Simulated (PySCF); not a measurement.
Can point charges reproduce the dipole moment of `C(C)P(CCP)C(=C)C`?

Coordinates (GFN2-xTB, Å) and charges (e) from the PBE0/pcSseg-1 density (PySCF):

```json
{"atom": "C1", "x": "-0.570", "y": "-2.402", "z": "1.328", "Mulliken": "-0.0443", "IAO": "-0.3134", "Hirshfeld": "-0.1024", "ESP-fitted": "-0.6227"}
{"atom": "C2", "x": "-0.905", "y": "-1.363", "z": "0.574", "Mulliken": "-0.6189", "IAO": "-0.1652", "Hirshfeld": "-0.0341", "ESP-fitted": "+0.5135"}
{"atom": "C3", "x": "-1.841", "y": "-1.486", "z": "-0.588", "Mulliken": "-0.1496", "IAO": "-0.4206", "Hirshfeld": "-0.1177", "ESP-fitted": "-0.5760"}
{"atom": "P4", "x": "-0.152", "y": "0.256", "z": "1.029", "Mulliken": "+0.4244", "IAO": "+0.4748", "Hirshfeld": "+0.1544", "ESP-fitted": "-0.5000"}
{"atom": "C5", "x": "-1.506", "y": "1.422", "z": "0.491", "Mulliken": "-0.4888", "IAO": "-0.4299", "Hirshfeld": "-0.1116", "ESP-fitted": "+0.2633"}
{"atom": "C6", "x": "-1.135", "y": "2.866", "z": "0.806", "Mulliken": "-0.2537", "IAO": "-0.4132", "Hirshfeld": "-0.1205", "ESP-fitted": "-0.3513"}
{"atom": "C7", "x": "0.972", "y": "0.455", "z": "-0.455", "Mulliken": "-0.4424", "IAO": "-0.4287", "Hirshfeld": "-0.1182", "ESP-fitted": "+0.1647"}
{"atom": "C8", "x": "2.092", "y": "-0.575", "z": "-0.421", "Mulliken": "-0.4554", "IAO": "-0.4193", "Hirshfeld": "-0.1164", "ESP-fitted": "-0.2918"}
{"atom": "P9", "x": "3.195", "y": "-0.402", "z": "-1.916", "Mulliken": "+0.0931", "IAO": "+0.1726", "Hirshfeld": "+0.0634", "ESP-fitted": "-0.3520"}
{"atom": "H10", "x": "-0.940", "y": "-3.398", "z": "1.136", "Mulliken": "+0.1038", "IAO": "+0.1413", "Hirshfeld": "+0.0442", "ESP-fitted": "+0.2037"}
{"atom": "H11", "x": "0.089", "y": "-2.291", "z": "2.173", "Mulliken": "+0.1114", "IAO": "+0.1509", "Hirshfeld": "+0.0386", "ESP-fitted": "+0.2034"}
{"atom": "H12", "x": "-2.780", "y": "-0.975", "z": "-0.373", "Mulliken": "+0.1368", "IAO": "+0.1525", "Hirshfeld": "+0.0458", "ESP-fitted": "+0.1304"}
{"atom": "H13", "x": "-1.415", "y": "-1.044", "z": "-1.488", "Mulliken": "+0.1250", "IAO": "+0.1434", "Hirshfeld": "+0.0433", "ESP-fitted": "+0.1707"}
{"atom": "H14", "x": "-2.058", "y": "-2.534", "z": "-0.786", "Mulliken": "+0.1189", "IAO": "+0.1468", "Hirshfeld": "+0.0458", "ESP-fitted": "+0.1434"}
{"atom": "H15", "x": "-2.403", "y": "1.145", "z": "1.051", "Mulliken": "+0.1512", "IAO": "+0.1434", "Hirshfeld": "+0.0383", "ESP-fitted": "+0.0262"}
{"atom": "H16", "x": "-1.712", "y": "1.309", "z": "-0.576", "Mulliken": "+0.1389", "IAO": "+0.1297", "Hirshfeld": "+0.0348", "ESP-fitted": "-0.0362"}
{"atom": "H17", "x": "-0.262", "y": "3.177", "z": "0.237", "Mulliken": "+0.1152", "IAO": "+0.1353", "Hirshfeld": "+0.0375", "ESP-fitted": "+0.0859"}
{"atom": "H18", "x": "-0.907", "y": "2.976", "z": "1.865", "Mulliken": "+0.1225", "IAO": "+0.1440", "Hirshfeld": "+0.0368", "ESP-fitted": "+0.1159"}
{"atom": "H19", "x": "-1.959", "y": "3.534", "z": "0.560", "Mulliken": "+0.1220", "IAO": "+0.1438", "Hirshfeld": "+0.0421", "ESP-fitted": "+0.0664"}
{"atom": "H20", "x": "0.400", "y": "0.373", "z": "-1.384", "Mulliken": "+0.1479", "IAO": "+0.1282", "Hirshfeld": "+0.0297", "ESP-fitted": "+0.0111"}
{"atom": "H21", "x": "1.395", "y": "1.463", "z": "-0.408", "Mulliken": "+0.1564", "IAO": "+0.1407", "Hirshfeld": "+0.0360", "ESP-fitted": "+0.0987"}
{"atom": "H22", "x": "1.670", "y": "-1.585", "z": "-0.440", "Mulliken": "+0.1691", "IAO": "+0.1482", "Hirshfeld": "+0.0298", "ESP-fitted": "+0.1880"}
{"atom": "H23", "x": "2.677", "y": "-0.472", "z": "0.495", "Mulliken": "+0.1547", "IAO": "+0.1442", "Hirshfeld": "+0.0349", "ESP-fitted": "+0.1030"}
{"atom": "H24", "x": "3.822", "y": "0.770", "z": "-1.490", "Mulliken": "+0.0294", "IAO": "-0.0271", "Hirshfeld": "-0.0183", "ESP-fitted": "+0.1113"}
{"atom": "H25", "x": "4.223", "y": "-1.195", "z": "-1.409", "Mulliken": "+0.0323", "IAO": "-0.0223", "Hirshfeld": "-0.0167", "ESP-fitted": "+0.1305"}
```

Problem. Form Σ q r in debye for every column and set it beside the full dipole.

Solution. The full density gives (-0.85, 0.04, 0.05) D, 0.85 D in size; dipole vectors point from the negative to the positive end.

```
    scheme     μx    μy     μz  size (D)  share of the full size (%)  angle to the full dipole (°)
  Mulliken   0.42  0.73  -0.20      0.87                         102                           117
       IAO   0.12  0.32   0.60      0.69                          81                            97
 Hirshfeld  -0.49  0.09   0.19      0.53                          62                            19
ESP-fitted  -0.81  0.07   0.02      0.81                          95                             3
```

Problem. Which set comes closest?

Solution. Length of the difference vector: ESP-fitted 0.06 D, Hirshfeld 0.39 D, IAO 1.16 D, Mulliken 1.47 D. Closest: ESP-fitted. 

Problem. What is left for the Hirshfeld atoms' own dipoles?

Solution. The Hirshfeld atoms' densities add up to the full density, so μ = Σ q r + Σ (atomic dipoles). The atomic dipoles sum to (-0.85, 0.04, 0.05) − (-0.49, 0.09, 0.19) = (-0.36, -0.05, -0.14) D, 0.39 D in size.

Problem. With the origin at the mean of the coordinates, (0.000, 0.001, 0.000) Å, which are the largest single terms, by size, of the Mulliken dipole along the direction of the full one?

Solution. C8 +4.67, C5 -3.72, C2 -2.61, C7 +2.07, H23 -1.98 D; all 25 atoms together -0.40 D. The single terms depend on the origin, their sum doesn't.

Problem. Give the size of the full dipole in other units.

Solution. 0.85 D = 0.336 au = 0.178 e·Å = 2.85 × 10⁻³⁰ C·m.

Isolated species at its GFN2-xTB geometry (one conformer only).

These values come from a run that also computed NMR shieldings. Hardware: one thread of an Arm Neoverse V2, shared host with 32 logical CPUs at a one-minute load of 17. Cost: 85 s wall (with the writing of density and orbital grids), 1.2 GiB resident at most.
